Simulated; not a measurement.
Values are calculated unless marked as measured or tabulated.
Species: Hf3+. Configuration: [Xe] 4f14 5d1. Level of theory: scalar-relativistic Kohn-Sham, PBE, spin-polarised, spherical densities, finite nucleus; open shells are filled with parallel spins first (spin-orbit coupling, left out, can overturn this in heavy ions); Fermi nuclear charge, rms radius 5.347 fm (a radial shooting solver on a logarithmic mesh with Libxc functionals).

Unscreened Slater integrals over Kohn-Sham orbitals (hartree). They are taken over the spin-up orbitals. Empty in this configuration: 6s.

\begin{tabular}{lr}
integral & value \\ \hline
F0(5d,5d) & 0.46692 \\
F2(5d,5d) & 0.24373 \\
F4(5d,5d) & 0.16067 \\
F0(5d,4f) & 0.59968 \\
F2(5d,4f) & 0.14021 \\
F4(5d,4f) & 0.066771 \\
G1(5d,4f) & 0.061935 \\
G3(5d,4f) & 0.050739 \\
G5(5d,4f) & 0.038738 \\
F0(5d,5p) & 0.54157 \\
F2(5d,5p) & 0.26040 \\
G1(5d,5p) & 0.30493 \\
G3(5d,5p) & 0.18776 \\
F0(5d,5s) & 0.56288 \\
G2(5d,5s) & 0.18937 \\
F0(5d,6s) & 0.36780 \\
G2(5d,6s) & 0.10905 \\
F0(4f,4f) & 1.3795 \\
F2(4f,4f) & 0.65360 \\
F4(4f,4f) & 0.40968 \\
F6(4f,4f) & 0.29462 \\
F0(4f,5p) & 0.82501 \\
F2(4f,5p) & 0.26988 \\
G2(4f,5p) & 0.13127 \\
G4(4f,5p) & 0.10271 \\
F0(4f,5s) & 0.93444 \\
G3(4f,5s) & 0.16046 \\
F0(4f,6s) & 0.42221 \\
G3(4f,6s) & 0.016760 \\
F0(5p,5p) & 0.67983 \\
F2(5p,5p) & 0.36672 \\
F0(5p,5s) & 0.72919 \\
G1(5p,5s) & 0.48552 \\
F0(5p,6s) & 0.39542 \\
G1(5p,6s) & 0.036590 \\
F0(5s,5s) & 0.79460 \\
F0(5s,6s) & 0.40336 \\
G0(5s,6s) & 0.020222 \\
F0(6s,6s) & 0.32374 \\
\end{tabular}

Derived for the open shells (J is the average intra-shell exchange parameter used in DFT+U). 5d: Racah B = F2/49 - 5 F4/441 = 0.003153 hartree, C = 35 F4/441 = 0.01275 hartree, C/B = 4.04, F4/F2 = 0.659, J = (F2 + F4)/14 = 0.02889 hartree.

Run time: the calculation behind this took 0.32 s of wall time on one thread (processor not recorded).
